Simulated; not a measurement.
## A relaxation, step by step

CH$_{6}$BNS, closed shell, PBE0-D4/def2-TZVP. Settings:

```yaml
hamiltonian: {xc: pbe0, dispersion: d4}
relax: {f_tol: 0.005, max_steps: 200}
```

Start, a step off a saddle point along its unstable mode:

```json
{"atom": "B1", "x (Å)": "0.0916", "y (Å)": "-0.9408", "z (Å)": "-0.0189"}
{"atom": "S2", "x (Å)": "1.5579", "y (Å)": "-1.1687", "z (Å)": "-1.5665"}
{"atom": "N3", "x (Å)": "-0.1951", "y (Å)": "0.3292", "z (Å)": "-0.0841"}
{"atom": "C4", "x (Å)": "-1.1443", "y (Å)": "1.0164", "z (Å)": "0.7239"}
{"atom": "H5", "x (Å)": "1.3517", "y (Å)": "0.1399", "z (Å)": "-1.5613"}
{"atom": "H6", "x (Å)": "-0.1163", "y (Å)": "-1.9912", "z (Å)": "0.5064"}
{"atom": "H7", "x (Å)": "2.6616", "y (Å)": "-1.0820", "z (Å)": "-0.8080"}
{"atom": "H8", "x (Å)": "-0.6475", "y (Å)": "1.8254", "z (Å)": "1.2703"}
{"atom": "H9", "x (Å)": "-1.8962", "y (Å)": "1.4936", "z (Å)": "0.0856"}
{"atom": "H10", "x (Å)": "-1.6633", "y (Å)": "0.3783", "z (Å)": "1.4526"}
```

```tsv
step	energy less the last (meV)	largest force component (eV/Å)
1	724.9	0.805
6	675.5	0.040
11	651.6	0.592
16	86.1	0.176
21	61.7	0.169
26	30.6	0.258
31	8.5	0.163
36	6.2	0.028
41 (rejected trial)	7.2	0.181
46	5.1	0.008
51	2.9	0.042
56	2.3	0.121
61 (rejected trial)	1.9	0.166
66	0.5	0.015
71	0.0	0.017
75	0.0	0.003
```

Step 21, positions (Å) and forces (eV/Å):

```tsv
atom	x	y	z	Fx	Fy	Fz
B1	-0.294	-1.175	0.589	-0.009	-0.020	0.015
S2	2.092	-0.945	-2.302	-0.015	0.126	0.169
N3	-0.800	-0.054	0.701	0.011	-0.012	-0.004
C4	-1.415	1.197	0.846	0.009	0.010	-0.006
H5	1.780	-0.092	-1.302	0.031	-0.137	-0.150
H6	0.185	-2.240	0.494	-0.001	0.013	-0.004
H7	3.221	-1.339	-1.691	-0.031	0.020	-0.014
H8	-0.679	1.982	1.048	0.003	-0.004	-0.002
H9	-1.962	1.477	-0.060	0.002	0.001	-0.005
H10	-2.128	1.190	1.677	0.000	0.001	0.001
```

Step 26, positions (Å) and forces (eV/Å):

```tsv
atom	x	y	z	Fx	Fy	Fz
B1	-0.330	-1.362	0.672	-0.035	0.077	0.022
S2	1.962	-0.613	-2.239	-0.115	0.076	0.258
N3	-0.703	-0.183	0.675	0.009	-0.043	-0.015
C4	-1.177	1.139	0.706	0.007	-0.033	0.014
H5	1.141	-0.257	-1.220	0.164	-0.082	-0.211
H6	0.031	-2.477	0.670	-0.006	0.024	-0.005
H7	3.010	-0.775	-1.413	-0.064	0.018	-0.041
H8	-0.366	1.846	0.906	-0.013	-0.020	-0.004
H9	-1.637	1.417	-0.247	0.015	-0.013	0.015
H10	-1.932	1.265	1.491	0.038	-0.005	-0.034
```

Step 66, positions (Å) and forces (eV/Å):

```json
{"atom": "B1", "x": "-0.587", "y": "-1.586", "z": "0.757", "Fx": "0.001", "Fy": "-0.001", "Fz": "0.001"}
{"atom": "S2", "x": "1.923", "y": "-0.052", "z": "-1.972", "Fx": "0.004", "Fy": "0.000", "Fz": "0.003"}
{"atom": "N3", "x": "-0.744", "y": "-0.369", "z": "0.614", "Fx": "0.000", "Fy": "0.001", "Fz": "-0.001"}
{"atom": "C4", "x": "-0.961", "y": "1.012", "z": "0.485", "Fx": "-0.002", "Fy": "0.012", "Fz": "0.000"}
{"atom": "H5", "x": "0.995", "y": "-0.478", "z": "-1.095", "Fx": "0.001", "Fy": "0.000", "Fz": "0.001"}
{"atom": "H6", "x": "-0.427", "y": "-2.739", "z": "0.885", "Fx": "-0.001", "Fy": "0.000", "Fz": "-0.001"}
{"atom": "H7", "x": "2.867", "y": "0.020", "z": "-1.021", "Fx": "-0.004", "Fy": "0.000", "Fz": "-0.003"}
{"atom": "H8", "x": "-0.169", "y": "1.480", "z": "-0.109", "Fx": "-0.012", "Fy": "-0.005", "Fz": "0.007"}
{"atom": "H9", "x": "-1.916", "y": "1.214", "z": "-0.010", "Fx": "0.013", "Fy": "-0.002", "Fz": "0.008"}
{"atom": "H10", "x": "-0.980", "y": "1.497", "z": "1.466", "Fx": "0.002", "Fy": "-0.006", "Fz": "-0.015"}
```

Last step (75):

```
10
angstrom
B -0.6162 -1.5961 0.7361
S 1.9576 -0.0759 -1.9370
N -0.7589 -0.3776 0.5949
C -0.9586 1.0065 0.4696
H 1.0280 -0.5013 -1.0612
H -0.4707 -2.7518 0.8602
H 2.8621 0.1185 -0.9658
H -0.2623 1.4399 -0.2555
H -1.9756 1.2259 0.1313
H -0.8053 1.5121 1.4276
```

The run took about 2.4 min on 4 CPU threads of an Arm Neoverse V1 (shared host).
